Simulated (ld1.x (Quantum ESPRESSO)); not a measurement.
**How hard is this nickel (Ni) TM semilocal potential?**

```json
{
 "Element": "nickel (Ni)",
 "Generator": "ld1.x (Quantum ESPRESSO) 7.5",
 "Type": "norm-conserving Troullier–Martins (semilocal form)",
 "Functional": "PBE",
 "Relativity": "scalar-relativistic",
 "Frozen core": "[Ne]",
 "Valence charge": "18",
 "Reference configuration": "3s2 3p6 3d8 4s2 4p0",
 "Partial waves": "3s (bound): rc 0.80 bohr; 3d (bound): rc 1.60 bohr; 3p (bound): rc 1.25 bohr",
 "Local potential": "the p channel",
 "Core correction": "Bessel-smoothed model core inside 0.70 bohr"
}
```

Occupied shells without a wave of their own: 4s. They enter only through the test configuration that unscreens the potential, and ld1.x also counts them in the model core charge.

The pseudo-atom Hamiltonian at the reference potential is diagonalised in spherical Bessel functions j_l(qr) that vanish at 20 bohr, with q² up to the cutoff. All-electron valence levels (Ry): 3s -8.1627, 4s -0.4147, 3d -0.6522, 3p -5.2469, 4p -0.0900.

Question: How do the lowest levels (Ry) of each channel move with the cutoff, and are there ghosts?

Answer:

```csv
cutoff (Ry),s #1,s #2,d #1,p #1,p #2,p #3,Σ f·Δε (mRy)
8,-6.4744,-0.2816,0.0324,-1.4489,-0.0049,0.0814,31919.1
25,-7.2307,-0.3638,0.0321,-4.2124,-0.0612,0.0557,13658.7
50,-7.7658,-0.3908,-0.2534,-5.1620,-0.0873,0.0497,4552.6
100,-8.1255,-0.4180,-0.6501,-5.2462,-0.0909,0.0490,100.3
180,-8.1488,-0.4194,-0.6521,-5.2469,-0.0909,0.0490,30.6
400,-8.1627,-0.4203,-0.6522,-5.2469,-0.0909,0.0490,0.0
```

Result: no extra level below or beside the all-electron valence levels (s, d, p tested); the semilocal form is local in each channel, so this says nothing of the separable form that plane-wave codes build from it; 10 mRy is reached at 230 Ry and 1 mRy at over 300 Ry.

ld1.x takes every shell without a wave as core, so the model core holds the 4s electrons as well and exchange and correlation see them twice. This cancels in the reference configuration, but the file is broken for other ones, and its errors say nothing about a proper core correction. Its largest configuration-test error is -1377 meV.

The run behind this took 1.2 s of wall time on one thread (processor not recorded).
